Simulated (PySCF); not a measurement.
TDDFT excited states: C8H10

Species: 1-methylspiro(2.4)hepta-4,6-diene, C8H10.
SMILES: `C[C@H]1CC12C=CC=C2`

Theory: TDDFT PBE0/def2-SVPD, vertical, gas phase, core orbitals frozen in the response (PySCF). Isolated species at its GFN2-xTB geometry, gas phase.

```
state  E (eV)  ν̃ (cm⁻¹)       f  main configurations (H = HOMO, L = LUMO)
   S1    4.78      38540   0.053                                 H→L (99%)
   S2    6.00      48420   0.074                  H→L+1 (54%), H-1→L (37%)
   S3    6.03      48670   0.129                  H-1→L (48%), H→L+1 (37%)
   S4    6.47      52220  0.0097                   H→L+2 (87%), H→L+3 (9%)
   S5    6.58      53100   0.013                               H→L+3 (76%)
   S6    6.66      53690  0.0087                               H-2→L (96%)
   S7    6.91      55690  0.0040                               H→L+4 (92%)
   S8    7.24      58430   0.032                 H→L+6 (81%), H-1→L+1 (8%)
```

Triplets (Tamm–Dancoff): T1 2.97 eV, H→L (96%); T2 4.63 eV, H-1→L (81%), H→L+5 (10%); T3 5.84 eV, H→L+5 (46%), H-1→L (17%), H→L+7 (10%).

The lowest singlet lies at 4.78 eV (259 nm, ultraviolet) and is of moderate strength; its leading configuration is HOMO→LUMO (99%). The strongest level in the table is S3 at 6.03 eV (205 nm, f = 0.129). Löwdin shares by element: HOMO carbon 86% or more; LUMO carbon 66% or more (atoms not listed hold the other 34%). Of the 8 states listed, 5 reach f = 0.01 and none stays under 0.0005. Weighted by f, the mean energy of these states is 6.01 eV. The listed states span 2.47 eV, and the widest gap between neighbours is 1.22 eV (S1 to S2). The window holds the lowest 8 singlets.

The TDDFT PBE0/def2-SVPD run behind this (18 atoms in its input) took 47 s of wall time on one thread (processor not recorded).
